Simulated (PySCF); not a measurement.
Spin-orbit coupling and the second ionisation energy along the 6p block

Two-component X2C-1e calculated with PySCF 2.14: MP2 on generalised Hartree-Fock spinors (GMP2), with spin-orbit coupling off and on (screened by Boettger's factors); no Breit or QED terms. Values in eV; the references (NIST) lie between the lowest levels. Elements whose determinants are no pure J levels are left out.

| element | configurations | spin-free | with spin-orbit | shift | reference |
| --- | --- | --- | --- | --- | --- |
| Tl (x2c-QZVPPall-2c, [Kr] 4d10 4f14 frozen) | [Xe] 4f14 5d10 6s2 → [Xe] 4f14 5d10 6s1 | 20.533 | 20.567 | 0.034 | 20.428 |
| Bi (x2c-QZVPPall-2c, [Kr] 4d10 4f14 frozen) | [Xe] 4f14 5d10 6s2 6p2 → [Xe] 4f14 5d10 6s2 6p1 | 15.862 | 16.493 | 0.631 | 16.703 |
| Po (x2c-QZVPPall-2c, [Kr] 4d10 4f14 frozen) | [Xe] 4f14 5d10 6s2 6p3 → [Xe] 4f14 5d10 6s2 6p2 | 18.047 | 16.163 | -1.884 | 19.3 ± 1.7 (s) |
| Rn (x2c-QZVPPall-2c, [Kr] 4d10 4f14 frozen) | [Xe] 4f14 5d10 6s2 6p5 → [Xe] 4f14 5d10 6s2 6p4 | 19.806 | 18.860 | -0.946 | 18.99 ± 0.06 (t) |

Problem. Estimate the missing row, Pb (x2c-QZVPPall-2c, [Kr] 4d10 4f14 frozen).

Solution. The calculation gives spin-free 13.615; with spin-orbit 14.886; shift 1.271. The reference value is 15.032.

The largest shift is at Po, -1.884 eV, where spin-orbit coupling lowers the species with fewer electrons by more than the one with more (starting occupations 6p1/2^2 6p3/2^1 and 6p1/2^2).

What remains against the references is mostly the basis and correlation beyond MP2. References marked (s) are semi-empirical, (t) theoretical.
